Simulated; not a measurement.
The carbon ion C2+, configuration [He] 2s2.

Calculated with a radial shooting solver on a logarithmic mesh with Libxc functionals: Dirac Kohn-Sham, LDA (Slater exchange, Perdew-Wang correlation), spin-unpolarised, spherical densities, point nucleus.

Energy parts (Ry):
total: -72.29088
kinetic: 71.99935
electron-nucleus: -160.23840
Hartree: 23.96282
exchange-correlation: -8.01465

Orbitals (lengths in bohr, moments of r in powers of bohr):
| orbital | occ. | eigenvalue (Ry) | <r^2> |
|---|---|---|---|
| 1s1/2 | 2 | -22.48783 | 0.1002 |
| 2s1/2 | 2 | -2.95238 | 2.202 |
| 2p1/2 | 0 | -2.34139 | 2.125 |
| 2p3/2 | 0 | -2.34026 | 2.127 |
| 3s1/2 | 0 | -0.86040 | 15.70 |
| 3d3/2 | 0 | -0.59783 | 15.94 |
| 3d5/2 | 0 | -0.59779 | 15.95 |

The highest occupied level is 2s1/2 at -40.169 eV. The density falls to 0.001 e/bohr^3 at r = 2.80 bohr. Summed over all electrons, <r^2> = 4.603 bohr^2, which gives a Langevin (diamagnetic) susceptibility term of -3.65 x 10^-6 cm^3/mol.

Run time: the run behind this took 0.06 s on one thread (processor not recorded).
